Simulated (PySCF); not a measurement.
Computed data sheet: `F[C@@H]1[SiH2][C@H]1C`

C₃H₇FSi.
Numbering: `[CH3:1][C@@H:2]1[SiH2:3][C@H:4]1[F:5]` (hydrogens: H6, H7, H8 on C1; H9 on C2; H10, H11 on Si3; H12 on C4)

Structural features include: C–F bond, Si–H bond and C–Si bond.

**PBE0-D3(BJ)/def2-SVP geometry optimisation, gas phase (PySCF)**

| Property | Result |
| --- | --- |
| Point group | C1 |
| Rotational constants A, B, C | 4.520, 3.612, 2.237 GHz |

From CAM-B3LYP/def2-SVPD ground state, ΔSCF and vertical TDDFT (core frozen in the response) (PySCF):

| Item | Value |
| --- | --- |
| Dipole moment | 2.01 D |
| HOMO energy | -8.22 eV |
| LUMO energy | 0.94 eV |
| HOMO–LUMO gap | 9.16 eV |
| Lowest singlet excitation | 6.25 eV (198 nm, f = 0.090) |
| Strongest line among the 10 lowest singlet transitions | S2 at 6.37 eV (195 nm, f = 0.110) |
| Lowest triplet excitation (Tamm–Dancoff) | 4.85 eV |
| Static isotropic polarisability | 65.4 au |
| Vertical ionisation energy | 9.07 eV |
| Electronic spatial extent ⟨r²⟩ about the centre of nuclear charge | 579 bohr² |

**PBE/pcSseg-2 ground state and GIAO shieldings, non-relativistic (PySCF)**

| Property | Result |
| --- | --- |
| 13C chemical shifts (computed TMS as zero) by class | 88.5 (C4), 17.4 (C2), 17.2 (C1) ppm |
| 1H chemical shifts (computed TMS as zero) by class | 4.85 (H12), 3.09 (H11), 2.70 (H10), 1.29 (H9), 1.29 (H6/H7/H8) ppm |
| Isotropic shieldings of nuclei other than C and H, by class | 405 (F5), 453 (Si3) ppm |

**delta-SCF UKS SCAN, pcX-2 on the ionised atom, pcseg-1 elsewhere, spin-free X2C; 2p3/2 from a spin–orbit splitting computed afterwards within the 2p shell (PySCF)**

| Quantity | Value |
| --- | --- |
| Core binding energies | Si2p3/2 106.7 (Si3), C1s 290.3 (C2), C1s 290.8 (C1), C1s 292.2 (C4), F1s 692.1 (F5), Si1s 1846.4 (Si3) eV |

Monoisotopic mass (most abundant isotopes): 90.0301 u.

S1 lies 2.91 eV below the HOMO–LUMO gap; its leading configuration is HOMO→LUMO, weight 0.59. No computed singlet falls in the visible range (750 to 380 nm, 1.65 to 3.26 eV); S1 lies 2.99 eV above its blue end. The 10 singlets span 6.25 to 8.16 eV, and their oscillator strengths add up to 0.34. The ΔSCF ionisation energy exceeds −ε(HOMO) by 0.85 eV with CAM-B3LYP.

Geometry: PBE0-D3(BJ)/def2-SVP; no solvent or vibrations. NMR classes are plain means over equivalent atoms (diastereotopic ones count apart unless rotation or inversion swaps them), as if these changed places fast; in this geometry the members of some classes differ.

For the TDDFT job (CAM-B3LYP/def2-SVPD), on one thread of an Arm Neoverse V1, on a shared host, this took 53 s wall.
